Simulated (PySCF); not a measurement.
# Correlation energy of No⁶⁶⁺ (nobelium, charge +66)

Starting occupation: [Kr]. Computed with PySCF 2.14 in an even-tempered Gaussian basis (17 s from 5.5 bohr⁻², ratio 2.6; 16 p from 7.1 bohr⁻², ratio 2.6; 11 d from 7.1 bohr⁻², ratio 2.6; 5 f from 7.3 bohr⁻², ratio 2.8), with X2C-1e with screened-nucleus spin-orbit coupling, Gaussian nucleus. Frozen: [Ar] 3d10; 8 electrons correlated; the 110 highest virtual spinors left out.

MP2 pair energies summed by pair of shells (mhartree):

```tsv
pair	energy	share (%)
4p3/2-4p3/2	-143.69	43.1
4p1/2-4p3/2	-104.15	31.2
4p3/2-4s1/2	-32.44	9.7
4p1/2-4p1/2	-25.47	7.6
4p1/2-4s1/2	-16.51	5.0
4s1/2-4s1/2	-11.17	3.3
```

Total MP2 correlation energy: -333.43 mhartree.

The virtual space was cut to 74 spinors, which keep -328.83 of the -333.43 mhartree of MP2 correlation.

```tsv
level	correlation energy (mhartree)
CCSD	-345.49
(T)	-1.18
CCSD(T)	-346.67
```

Diagnostics: T1 = 7.1e-05, largest double amplitude 0.027.

Cost of the coupled-cluster step: 87 s of wall time on 1 thread of Neoverse-V1 (shared host), for 8 occupied and 74 virtual spinors.

Iterations:

```
Init t2, MP2 energy = -0.328833186583112
CCSD nocc = 8, nmo = 82
Init t2, MP2 energy = -0.328833186583112
Init E_corr(GCCSD) = -0.328833186583112
cycle = 1  E_corr(GCCSD) = -0.343894825424813  dE = -0.0150616388  norm(t1,t2) = 0.00596406
cycle = 2  E_corr(GCCSD) = -0.345268831322175  dE = -0.0013740059  norm(t1,t2) = 0.00101389
cycle = 3  E_corr(GCCSD) = -0.345497912659469  dE = -0.000229081337  norm(t1,t2) = 0.000229349
cycle = 4  E_corr(GCCSD) = -0.345487788160325  dE = 1.01244991e-05  norm(t1,t2) = 1.42324e-05
cycle = 5  E_corr(GCCSD) = -0.345488134058731  dE = -3.45898406e-07  norm(t1,t2) = 9.50302e-07
cycle = 6  E_corr(GCCSD) = -0.34548812397702  dE = 1.00817106e-08  norm(t1,t2) = 5.89589e-08
cycle = 7  E_corr(GCCSD) = -0.345488123761339  dE = 2.15681362e-10  norm(t1,t2) = 2.59805e-09
GCCSD converged
E(GCCSD) = -32923.77978642947  E_corr = -0.3454881237613386
```

At this charge the one-electron X2C treatment keeps the bare 1/r₁₂, with no two-electron picture change or Breit term. The effect here is smaller than on the frozen 1s shell.
